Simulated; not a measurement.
Values are calculated unless marked as measured or tabulated.
Exchange energies: the exact (Fock) value of the Kohn-Sham orbitals and density-functional approximations, as 100 (|E| - |E exact|)/|E exact|, negative where the magnitude is too small. Species: H 1s1; Md72+ [Ar] 3d10 4s1; Cu [Ar] 3d10 4s1. Level of theory: non-relativistic Kohn-Sham, PBE, spin-polarised, spherical densities, point nucleus (a radial shooting solver on a logarithmic mesh with Libxc functionals). Every spin shell is full or empty, so the densities are truly spherical. Functionals are evaluated on that one density, not self-consistently.

exact (hartree): H -0.306825; Md72+ -315.091; Cu -65.5486
LDA: H -14.03; Md72+ -5.19; Cu -5.62
RPBE: H +0.06; Md72+ -0.37; Cu +0.37
OPTX: H -0.25; Md72+ +1.24; Cu +1.11
AM05: H -10.80; Md72+ -4.72; Cu -5.07
G96: H -0.09; Md72+ +0.22; Cu +0.77
EV93: H +4.30; Md72+ -0.24; Cu +0.71
TPSS: H +0.24; Md72+ -0.52; Cu +0.47
revTPSS: H +0.20; Md72+ -1.13; Cu -0.28
SCAN: H +0.22; Md72+ 0.00; Cu +0.59
r2SCAN: H +0.22; Md72+ -0.25; Cu +0.34
MS2: H +0.30; Md72+ -0.82; Cu +0.08
Tao-Mo: H +0.31; Md72+ -1.03; Cu -0.11

Time and hardware: 3 timed runs behind this took 0.1 to 0.29 s of wall time each, on one thread (processor not recorded).
